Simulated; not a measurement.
U3+, configuration [Rn] 5f1 6f2 (not the ground configuration). Calculated with a radial shooting solver on a logarithmic mesh with Libxc functionals: scalar-relativistic Kohn-Sham, MS2 meta-GGA, spin-polarised, spherical densities, finite nucleus; open shells are filled with parallel spins first (spin-orbit coupling, left out, can overturn this in heavy ions); meta-GGA in the generalised Kohn-Sham scheme; Fermi nuclear charge, rms radius 5.8571 fm.

Local quantities along the radius. ELF = 1/(1 + alpha^2) is the electron localisation function; alpha = (tau - tau_W)/tau_unif compares the Pauli kinetic energy density with that of the uniform gas (summed over spins); r v_xc is r times the local exchange-correlation potential of spin up (hartree bohr, multiplicative part alone); 4 pi r^2 rho is in e/bohr. tau is taken from the large components.

r (bohr),ELF,alpha,r v_xc,4 pi r^2 rho
0.0006393,1.000,0.01791,-0.1207,12.08
0.0008803,1.000,0.01997,-0.1448,18.63
0.001212,0.999,0.02305,-0.1767,28.22
0.00167,0.999,0.02783,-0.2176,41.68
0.002299,0.999,0.03563,-0.2689,59.57
0.003166,0.998,0.04920,-0.3318,81.38
0.00436,0.994,0.07497,-0.4086,104.6
0.006005,0.984,0.1294,-0.5067,124.0
0.008269,0.938,0.2578,-0.6321,132.8
0.01139,0.751,0.5759,-0.4023,127.8
0.01568,0.421,1.173,-0.5474,117.6
0.0216,0.354,1.351,-0.5856,123.3
0.02974,0.596,0.8234,-0.7965,154.8
0.04096,0.745,0.5849,-1.013,180.7
0.0564,0.562,0.8826,-0.8410,162.4
0.07768,0.353,1.354,-0.9458,143.3
0.1078,0.637,0.7554,-1.294,170.6
0.1485,0.629,0.7682,-1.152,151.1
0.2045,0.304,1.514,-1.182,105.9
0.2816,0.661,0.7157,-1.646,124.6
0.3878,0.615,0.7905,-1.345,90.79
0.5341,0.319,1.463,-1.251,45.03
0.7355,0.650,0.7341,-1.488,35.92
1.013,0.429,1.153,-1.254,19.52
1.395,0.485,1.030,-1.144,10.74
1.921,0.656,0.7249,-0.9425,5.224
2.645,0.070,3.638,-0.7232,1.312
3.643,0.052,4.287,-0.8150,0.6874
5.017,0.050,4.350,-0.7547,0.4190
6.909,0.009,10.62,-0.4826,0.07941
9.514,0.000,71.12,-0.2465,0.003326

On this mesh the ELF has minima near r = 0.018, 0.078, 0.20, 0.53, 1.2 bohr, which separate the shells, and maxima near 0.041 (0.75), 0.13 (0.71), 0.33 (0.72), 0.74 (0.65), 1.6 (0.66).

The calculation behind this took 0.27 s (wall time) on one thread of Arm Neoverse V2. The host was shared with other jobs, which can slow a run.
